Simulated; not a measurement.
`C[SiH](N)Cl` and `C=N[SiH](N)Cl` differ in one atom or group.

PBE0-D4/def2-TZVP geometries, multiplicity 1. Each molecule was computed in one conformer, which needn't be the lowest.

```tsv
property	`C[SiH](N)Cl`
HOMO energy (PBE0/def2-TZVPP) / eV	-7.84
HOMO–LUMO gap (PBE/def2-TZVPP) / eV	6.32
size of the dipole moment (ωB97M-V/def2-TZVPP) / D	1.97
HOMO–LUMO gap (PBE0/def2-TZVPP) / eV	8.60
HOMO energy (PBE/def2-TZVPP) / eV	-6.39
LUMO energy (ωB97M-V/def2-TZVPP) / eV	2.19
```

What does the change do to each property? (Best estimate.)

The calculation gave: 
```
                                          property  `C=N[SiH](N)Cl`  shift
                HOMO energy (PBE0/def2-TZVPP) / eV            -7.30   0.54
               HOMO–LUMO gap (PBE/def2-TZVPP) / eV             3.72  -2.60
size of the dipole moment (ωB97M-V/def2-TZVPP) / D             1.69  -0.28
              HOMO–LUMO gap (PBE0/def2-TZVPP) / eV             6.23  -2.37
                 HOMO energy (PBE/def2-TZVPP) / eV            -5.90   0.49
             LUMO energy (ωB97M-V/def2-TZVPP) / eV             1.15  -1.04
```

With PBE0 the HOMO rises by 0.54 eV and the LUMO falls by 1.83 eV, so the gap narrows by about 2.37 eV. PBE moves the HOMO by 0.49 eV and ωB97M-V by 0.58 eV. Dipoles are sizes alone; their direction can turn.

Positive LUMOs are unbound, so they and the gaps depend on the basis.

Wall-clock times of runs on species here (10 atoms): PBE0-D4/def2-TZVPP single point (2 runs), 2.9 to 3.4 s each on 2 to 4 threads; PBE0-D4/def2-TZVP vibrational analysis (2 runs), 95 s to 2.2 min each on 2 to 4 threads, plus one NVIDIA H100 GPU for one of the runs. They ran on AMD EPYC 7R13 or Arm Neoverse V2. The hosts and some GPUs were shared, so the times are rough. The program was a development build.
